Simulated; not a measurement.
Species: the polonium ion Po55+. Configuration: [Ar] 3d10 4s1. Method: scalar-relativistic Kohn-Sham, PBE, spin-polarised, spherical densities, finite nucleus; open shells are filled with parallel spins first (spin-orbit coupling, left out, can overturn this in heavy ions); Fermi nuclear charge, rms radius 5.5628 fm; computed with a radial shooting solver on a logarithmic mesh with Libxc functionals.

Radial electron density D(r) = 4 pi r^2 rho(r):

r (bohr)  D(r) (e/bohr)  spin D(r)
0.001217          18.27     0.0895
0.001362          21.29      0.104
0.001535          24.99      0.121
0.001731          29.22      0.140
0.001952          34.02      0.162
0.002183          39.04      0.184
0.002461          45.01      0.210
0.002775          51.58      0.237
0.003129          58.70      0.265
0.0035            65.77      0.291
0.003946          73.69      0.318
0.004449          81.78      0.342
0.005016          89.79      0.361
0.00561           96.94      0.372
0.006326          103.9      0.375
0.007132          109.8      0.365
0.008042          114.3      0.342
0.009067          117.0      0.303
0.01014           117.7      0.254
0.01143           116.7      0.190
0.01289           114.0      0.121
0.01454           110.2     0.0570
0.01626           106.5     0.0130
0.01833           103.5   -0.00193
0.02067           102.6     0.0313
0.0233            104.9      0.123
0.02607           110.4      0.262
0.02939           119.7      0.454
0.03314           131.4      0.655
0.03736           143.1      0.815
0.04179           151.8      0.875
0.04712           156.1      0.803
0.05312           153.7      0.588
0.0599            145.1      0.293
0.067             133.8     0.0570
0.07554           122.1   -0.00459
0.08517           115.2      0.243
0.09603           115.6      0.780
0.1083            122.3       1.40
0.1211            129.9       1.76
0.1365            133.4       1.65
0.154             126.9       1.02
0.1736            109.3      0.260
0.1942            85.94   -0.00169
0.2189            59.35      0.630
0.2468            36.86       2.10
0.2783            21.26       3.69
0.3113            12.47       4.52
0.3509            7.113       4.29
0.3957            3.987       3.18
0.4461            2.027       1.84
0.499            0.9213      0.885
0.5626           0.3164      0.312
0.6344          0.08260     0.0822
0.7153          0.01580     0.0158
0.8            0.002467    0.00246
0.902         0.0002323   0.000232

D(r) has 3 maxima, at r = 0.0101, 0.0479, 0.135 bohr, and minima at 0.0202, 0.0901 bohr, inside which lie 1.88, 11.14 electrons.

Run time: the calculation behind this took 0.15 s of wall time on one thread (processor not recorded).
